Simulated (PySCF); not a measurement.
# MP2, SCS-MP2 and SOS-MP2 from spin components

System: C2H5O (SMILES CC=[OH+]), charge +1, singlet, at a GFN2-xTB geometry. Level: MP2/6-31G** in PySCF. Sums are taken with unrounded values, so a last digit can differ.

The PySCF input:
```python
from pyscf import gto, scf, mp

mol = gto.M(
    atom='''
O     1.143156    0.434993    0.087631
C    -0.100416    0.440010   -0.020638
H    -0.533127    1.444352   -0.085441
C    -0.972920   -0.700211   -0.065652
H    -0.464027   -1.661097    0.004600
H    -1.731427   -0.612092    0.723261
H    -1.583570   -0.658104   -0.977143
H     1.606918   -0.431794    0.151412
''',
    basis='6-31g**',
    charge=1,
    spin=0,
    verbose=4,
)

mf = scf.RHF(mol)
mf.kernel()

pt = mp.MP2(mf)
pt.kernel()
print('E(MP2) = %.10f' % pt.e_tot)
```

It gave an SCF energy of -153.236793 Eh, a same-spin correlation energy of -0.107306 Eh and an opposite-spin one of -0.340938 Eh.

### Question
Work out the MP2, SCS-MP2 (6/5 and 1/3) and SOS-MP2 (1.3 and 0) correlation and total energies.

### Answer
MP2: -0.340938 + (-0.107306) = -0.448244 Eh, total -153.685037 Eh, as the program printed. SCS-MP2: 1.2 × (-0.340938) + (-0.107306)/3 = -0.444895 Eh, total -153.681688 Eh. SOS-MP2: 1.3 × (-0.340938) = -0.443220 Eh, total -153.680013 Eh. Opposite spins carry 76 % of the MP2 correlation; same-spin pairs are already kept apart by exchange.
